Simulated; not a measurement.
A set of 12 reactions (substitution), with CCSD(T)/CBS values in kJ/mol:

```json
{"reaction": "`O=CC(F)(F)[SiH3]` + `C#CO` → `C#COC=O` + `FC(F)[SiH3]`", "ΔE": "-28.7"}
{"reaction": "`CBCCO` + CH₃SH → `CBCSC` + CH₃OH", "ΔE": "7.3"}
{"reaction": "`B[SiH2]OCC` + `[OH][In]([F])[SH]` → `C[O][In]([F])[SH]` + `B[SiH2]OC`", "ΔE": "75.4"}
{"reaction": "`[CH3][Sb]([CH3])[SH]` + `[SH][Ga]([Cl])[Cl]` → `C[S][Ga]([Cl])[Cl]` + `[CH3][SbH][SH]`", "ΔE": "49.8"}
{"reaction": "`NCSS` + `N#CO` → `N#COCN` + `SS`", "ΔE": "18.5"}
{"reaction": "`C/C=C(\\F)CF` + `C[NH][ZnH]` → `C[N](C)[ZnH]` + `C=C(F)CF`", "ΔE": "38.9"}
{"reaction": "`CC(C)(C)c1cccnc1` + HI → `CC(C)(C)I` + `c1ccncc1`", "ΔE": "-6.3"}
{"reaction": "`CCC(CC)C(C)C` + `[NH2][Hf]([F])([Cl])[Cl]` → `CC(C)[NH][Hf]([F])([Cl])[Cl]` + `CCCCC`", "ΔE": "14.1"}
{"reaction": "`[SiH3]OCS[SiH3]` + H₂S → `[SiH3]SCS` + `O[SiH3]`", "ΔE": "-36.9"}
{"reaction": "`CC1=C(C)CCC1` + `CC(N)F` → `CNC(C)F` + `CC1=CCCC1`", "ΔE": "43.0"}
{"reaction": "`CB(C)[SiH2]Cl` + `[Cl][InH][SeH]` → `C[Se][InH][Cl]` + `CB[SiH2]Cl`", "ΔE": "60.1"}
{"reaction": "`CN[SiH](N)[SiH3]` + `CCBS` → `CCBSC` + `N[SiH](N)[SiH3]`", "ΔE": "-33.6"}
```

Calculated with an electronic-structure code (gas phase, PBE0-D4/def2-TZVP geometries, no zero-point term in ΔE). CCSD(T)/CBS is the MP2 limit (def2-TZVPP, def2-QZVPP) plus CCSD(T) − MP2 in def2-TZVPP, frozen cores. This one scheme is used for every species. Functionals use def2-TZVPP. B3LYP here is the variant with VWN-RPA as its local correlation; programs differ in this. Elements past krypton have def2 core potentials. For Ga, Hf, I, In, Sb, Se outer-core shells are correlated without core-valence functions, which leaves a few kJ/mol of doubt a bond. Scalar relativity is left out up to krypton. One conformer a species, not always the lowest.

Problem. Give the mean, mean absolute and largest difference (level minus CCSD(T)/CBS, kJ/mol) for: PBE-D4, r2SCAN-D4, B2PLYP, r2SCAN, PBE0, B3LYP, HF/def2-TZVPP, SCS-MP2/def2-TZVPP, CCSD/def2-TZVPP, HF/def2-QZVPP, MP2/def2-QZVPP, SCS-MP2/def2-QZVPP, MP2/CBS(def2), CCSD/CBS(def2). (An estimate is asked.)

Solution. The program gave:
```csv
level,mean,mean absolute,largest
PBE-D4,-1.7,3.3,-9.3
r2SCAN-D4,-1.0,3.3,-6.6
B2PLYP,-2.8,4.2,-10.0
r2SCAN,-1.8,3.4,-7.1
PBE0,-1.4,3.2,-8.9
B3LYP,-4.5,7.0,-15.6
HF/def2-TZVPP,-4.5,9.6,-22.9
SCS-MP2/def2-TZVPP,-1.2,2.8,-5.9
CCSD/def2-TZVPP,0.6,3.9,8.0
HF/def2-QZVPP,-4.6,9.7,-23.2
MP2/def2-QZVPP,0.3,3.2,-6.2
SCS-MP2/def2-QZVPP,-1.4,1.6,-4.5
MP2/CBS(def2),0.2,4.1,-8.9
CCSD/CBS(def2),0.1,1.1,-2.5
```

The largest T1 diagnostic in the set is 0.016, for `C[O][In]([F])[SH]` (customary mark 0.02).

CCSD(T)/CBS is a level of theory with its own doubt, and the functionals carry their triple-zeta basis error, so these figures describe this set and don't rank the functionals.

Wall times of runs on species here (2 to 26 atoms): PBE-D4/def2-TZVPP single point (48 runs), 0.2 to 37 s each on 2 to 6 threads, plus one NVIDIA H100 GPU for 8 of the runs; r2SCAN-D4/def2-TZVPP single point (48 runs), 0.45 to 24 s each on 2 to 6 threads, plus one NVIDIA H100 GPU for 8 of the runs; PBE0-D4/def2-TZVP relaxation (48 runs), 0.6 s to 2.6 min each on 2 to 6 threads, plus one NVIDIA H100 GPU for 8 of the runs; PBE0-D4/def2-TZVP vibrational analysis (36 runs), 2.9 s to 4.8 min each on 2 to 4 threads, plus one NVIDIA H100 GPU for 3 of the runs. They ran on various AMD EPYC, Arm Neoverse and Intel Xeon processors (where recorded). Some hosts and some GPUs were shared with other jobs. The program was a development build.
